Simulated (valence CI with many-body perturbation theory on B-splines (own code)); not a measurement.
The numbers below are computed, except where a source is named.
# From CI to CI+MBPT in Rn LXXIX

Level of theory: configuration interaction combined with many-body perturbation theory (CI+MBPT): six valence electrons over a frozen Dirac-Fock core [He], radial functions for each j: 9 s, 9 p, 8 d, 6 f, 3 g, 1 h, with the one-electron correlation potential Σ1 (screened to all orders), the two-electron term Σ2, the three-electron term Σ3, Breit, model QED; selected single and double excitations, second order for the rest, scaled by the run's own slope (own B-spline code, finite nucleus).

No measured spectrum was set against this ion. As an estimate, large intervals hold to a few tenths of a per cent, small ones and those within an open d or f shell to about a per cent. Among the levels kept, up to 1900 cm⁻¹ of a level comes from second order outside the variational space, and about a tenth of that is noise between levels of different J, which matters for small intervals.

Each rung adds one term. CI alone is the Dirac-Coulomb CI over the frozen core; QED comes last and gives the full result, which names the levels. Energies are above (2s^2 2p1/2^2 2p3/2^2) J=2 on the same rung, in eV.

Levels are named by their leading jj configuration (3d3/2^4 stands for four electrons in 3d with j = 3/2), which in mixed levels can hold well under half, so a name can repeat and another be missing. Letters in brackets count levels of one name in rising energy.

```
                          Level  CI alone   + Σ1   + Σ2   + Σ3  + Breit   Full
     (2s^2 2p1/2^2 2p3/2^2) J=0        63     63     63     63       77     77
       (2s^2 2p1/2 2p3/2^3) J=1      2865   2866   2866   2866     2837   2840
       (2s^2 2p1/2 2p3/2^3) J=2      2896   2896   2897   2896     2855   2858
       (2s 2p1/2^2 2p3/2^3) J=2      3395   3395   3395   3394     3387   3358
       (2s 2p1/2^2 2p3/2^3) J=1      3495   3495   3495   3494     3492   3463
             (2s^2 2p3/2^4) J=0      5791   5792   5792   5792     5732   5737
         (2s 2p1/2 2p3/2^4) J=0      6276   6276   6276   6275     6241   6215
         (2s 2p1/2 2p3/2^4) J=1      6326   6326   6326   6325     6283   6257
          (2p1/2^2 2p3/2^4) J=0      6932   6931   6931   6930     6923   6867
    (2s^2 2p1/2^2 2p3/2 3s) J=2     11685  11685  11686  11685    11670  11675
    (2s^2 2p1/2^2 2p3/2 3s) J=1     11696  11696  11696  11696    11681  11686
 (2s^2 2p1/2^2 2p3/2 3p1/2) J=1     11840  11840  11840  11840    11836  11831
 (2s^2 2p1/2^2 2p3/2 3p1/2) J=2     11844  11844  11844  11844    11836  11832
 (2s^2 2p1/2^2 2p3/2 3p3/2) J=3     12669  12669  12670  12669    12651  12647
 (2s^2 2p1/2^2 2p3/2 3p3/2) J=1     12669  12669  12669  12669    12652  12648
 (2s^2 2p1/2^2 2p3/2 3p3/2) J=2     12704  12704  12704  12704    12687  12684
 (2s^2 2p1/2^2 2p3/2 3p3/2) J=0     12731  12731  12732  12731    12720  12717
 (2s^2 2p1/2^2 2p3/2 3d3/2) J=2     12814  12814  12815  12814    12798  12793
 (2s^2 2p1/2^2 2p3/2 3d3/2) J=3     12827  12827  12827  12827    12807  12802
 (2s^2 2p1/2^2 2p3/2 3d3/2) J=1     12828  12828  12829  12828    12812  12807
 (2s^2 2p1/2^2 2p3/2 3d3/2) J=0     12828  12828  12829  12828    12819  12814
 (2s^2 2p1/2^2 2p3/2 3d5/2) J=4     13016  13016  13016  13016    12992  12988
 (2s^2 2p1/2^2 2p3/2 3d5/2) J=2     13028  13029  13029  13029    13007  13002
 (2s^2 2p1/2^2 2p3/2 3d5/2) J=3     13049  13049  13049  13049    13025  13020
 (2s^2 2p1/2^2 2p3/2 3d5/2) J=1     13061  13061  13061  13061    13041  13037
(2s^2 2p1/2 2p3/2^2 3s) J=2 [a]     14543  14543  14543  14543    14492  14499
(2s^2 2p1/2 2p3/2^2 3s) J=1 [a]     14558  14558  14558  14558    14507  14514
    (2s^2 2p1/2 2p3/2^2 3s) J=3     14583  14584  14585  14584    14516  14523
(2s^2 2p1/2 2p3/2^2 3s) J=2 [b]     14593  14593  14594  14593    14527  14534
    (2s^2 2p1/2 2p3/2^2 3s) J=0     14631  14631  14632  14631    14587  14594
(2s^2 2p1/2 2p3/2^2 3s) J=1 [b]     14637  14637  14637  14637    14590  14597
```

Q: How does the ionisation energy move along the ladder, and which term matters most?

A: CI alone 22627, + Σ1 22627, + Σ2 22628, + Σ3 22627, + Breit 22602, + QED 22598 eV. The largest step is Breit, -25 eV. NIST lists 22600 ± 120 eV (theoretical).

Run time: the run behind this needed 6.6 min on one thread of Intel Xeon at 2.3 GHz. The host was shared with other jobs, which can slow a run.
